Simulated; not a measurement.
Several settings on one geometry of Cu(cat)(dadH) (C₈H₈CuN₂O₂) (that of the charge 0 doublet, r2SCAN-D4/def2-SVP). The program on 2 threads of AMD EPYC 7R13 on a shared host and a share (18 GiB) of an NVIDIA H100 80GB HBM3; times are rough.

```
atom   x (Å)   y (Å)   z (Å)
 Cu1  -0.901  -0.902   0.002
  O2   1.010  -0.779   0.394
  C3   1.423   0.428   0.207
  C4   2.773   0.835   0.385
  C5   3.123   2.159   0.186
  C6   2.154   3.126  -0.201
  C7   0.830   2.773  -0.396
  C8   0.426   1.423  -0.213
  O9  -0.781   1.008  -0.396
 H10   3.505   0.081   0.687
 H11   4.161   2.474   0.334
 H12   2.467   4.164  -0.352
 H13   0.074   3.503  -0.698
 N14  -2.786  -1.128   0.545
 C15  -3.272  -2.301   0.216
 C16  -2.297  -3.275  -0.199
 N17  -1.126  -2.789  -0.534
 H18  -3.494  -0.413   0.725
 H19  -4.343  -2.542   0.247
 H20  -2.536  -4.348  -0.226
 H21  -0.410  -3.496  -0.714
```

Totals from different functionals, basis sets or treatments of relativity can't be compared as stabilities.

The 6-31G sets use Cartesian d functions.

The spins typed aren't always the lowest for that charge.

(1) Give the basis size and estimate the energy, ⟨S²⟩, dipole and time of these runs.

| run | method | charge | state | further keys |
| --- | --- | --- | --- | --- |
| 1 | UKS BLYP-D3(BJ)-ATM/def2-mTZVPP | 0 | quartet | fitting: {mean_field: def2-universal-jkfit}; forces asked |
| 2 | UKS B3LYP5/def2-TZVP | 0 | doublet | fitting: {mean_field: def2-universal-jkfit}; scf: {omitted_lower_state_checks: [starts]}; forces asked |
| 3 | UKS B97M-V/6-31G | 0 | quartet | scf: {lower_state_search: light}; forces asked |

## Answers

(1) 
```tsv
run	functions	energy (Eh)	⟨S²⟩	dipole (D)	wall time
1	321	-2210.3106	3.76	0.05	13 s
2	465	-2209.9912	1.20	3.25	14 s
3	153	-2209.3392	3.76	0.06	13 s
```

At UKS B3LYP5/def2-TZVP the charge 0 doublet is spin-contaminated (final ⟨S²⟩ up to 1.20, 0.75 for a pure state).
